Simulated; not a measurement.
Species: Ca4+. Configuration: [Ne] 3s2 3p4 (the NIST ground configuration). Calculated with a radial shooting solver on a logarithmic mesh with Libxc functionals: Dirac Kohn-Sham, PBE, spin-unpolarised, spherical densities, finite nucleus; open shells fill j = l - 1/2 first; Fermi nuclear charge, rms radius 3.4776 fm.

Normalised radial functions P(r) = r R(r) (large component), r in bohr:

r	2p1/2	3p3/2
0.005656	0.0090	0.0029
0.007132	0.0137	0.0045
0.008995	0.0209	0.0070
0.01134	0.0318	0.0108
0.01442	0.0490	0.0169
0.01819	0.0741	0.0259
0.02293	0.1112	0.0393
0.02892	0.1652	0.0589
0.03648	0.2423	0.0868
0.046	0.3494	0.1257
0.05801	0.4932	0.1776
0.07375	0.6846	0.2462
0.093	0.9087	0.3247
0.1173	1.1576	0.4079
0.1479	1.4028	0.4810
0.1865	1.6000	0.5200
0.2352	1.6951	0.4941
0.2967	1.6425	0.3735
0.3771	1.4192	0.1333
0.4756	1.0789	-0.1927
0.5998	0.6999	-0.5520
0.7564	0.3754	-0.8546
0.954	0.1596	-1.0049
1.203	0.0507	-0.9497
1.517	0.0112	-0.7243
1.929	0.0015	-0.4294
2.432	0.0001	-0.1981
3.068	0.0000	-0.0657
3.869	0.0000	-0.0145

2p1/2: eigenvalue -395.06 eV, 0 radial nodes, <r> = 0.325 bohr, 90 % of the charge inside 0.537 bohr. 3p3/2: eigenvalue -77.216 eV, 1 radial node at r = 0.417 bohr, <r> = 1.16 bohr, 90 % of the charge inside 1.76 bohr.

Time and hardware: the run behind this took 0.05 s on one thread (processor not recorded).
